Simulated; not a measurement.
System: C2H9NSi2 (charge 0, singlet). SMILES: C=CN([SiH3])[SiH3]
Coordinates optimised at B3LYP-D3(BJ)/def2-TZVP:
```xyz
14

C      2.3752    -0.4160     0.2965
C      1.3715     0.4572     0.2010
N      0.0152     0.1590    -0.0027
Si    -0.4924    -1.5046    -0.1829
Si    -1.1722     1.4410    -0.0366
H      2.2390    -1.4880     0.2309
H      3.3830    -0.0592     0.4464
H      1.5875     1.5178     0.2798
H     -1.9598    -1.4491    -0.3660
H     -0.1655    -2.3026     1.0203
H      0.1460    -2.1338    -1.3606
H     -0.4342     2.7224     0.0108
H     -1.9823     1.3653    -1.2733
H     -2.0956     1.3571     1.1194
```

Quantity: atomisation energy, in kcal/mol. Terms: non-relativistic; LANL2DZ with its own core potentials from Na on; 6-31G* and kin with 6d, 5d where marked; atomisation electronic, to ground-state atoms; 6-311+G** with 5d, 6d on Na to Ar; valence correlation only; no spin-orbit coupling; open shells spin-unrestricted. CBS(X,Y): correlation extrapolated as X^-3; Hartree-Fock from the larger set. First-principles rows: single points at B3LYP-D3(BJ) geometries.

Coupled cluster is a level with limits of its own, used here on species with T1 under 0.025 (0.045 for open shells) and stable references: CCSD(T)/CBS(cc-pV(T+d)Z,cc-pV(Q+d)Z).

Value to compare with, CCSD(T)/CBS(cc-pV(T+d)Z,cc-pV(Q+d)Z): 1180.8 kcal/mol.

```json
[
 {"level": "HF/STO-3G", "program": "unnamed code", "atomisation energy (kcal/mol)": "1092.3", "difference": "-88.5"},
 {"level": "HF/3-21G", "program": "unnamed code", "atomisation energy (kcal/mol)": "783.8", "difference": "-397.0"},
 {"level": "HF/LANL2DZ", "program": "unnamed code", "atomisation energy (kcal/mol)": "788.2", "difference": "-392.6"},
 {"level": "HF/6-31G*", "program": "unnamed code", "atomisation energy (kcal/mol)": "855.0", "difference": "-325.8"},
 {"level": "HF/6-311+G**", "program": "unnamed code", "atomisation energy (kcal/mol)": "858.9", "difference": "-321.9"}
]
```

Among the 5 habitual levels, HF/3-21G lies farthest from CCSD(T)/CBS(cc-pV(T+d)Z,cc-pV(Q+d)Z) (-397.0 kcal/mol) and HF/STO-3G nearest (-88.5); 0 of 5 lie above it, and their mean absolute difference is 305.2 kcal/mol, the median 325.8. One case shows no general order.

The sets are all those run for this method; left out are runs that failed, that the program found above a lower state of the same kind, or whose <S^2> lies over 0.5 above the pure value.
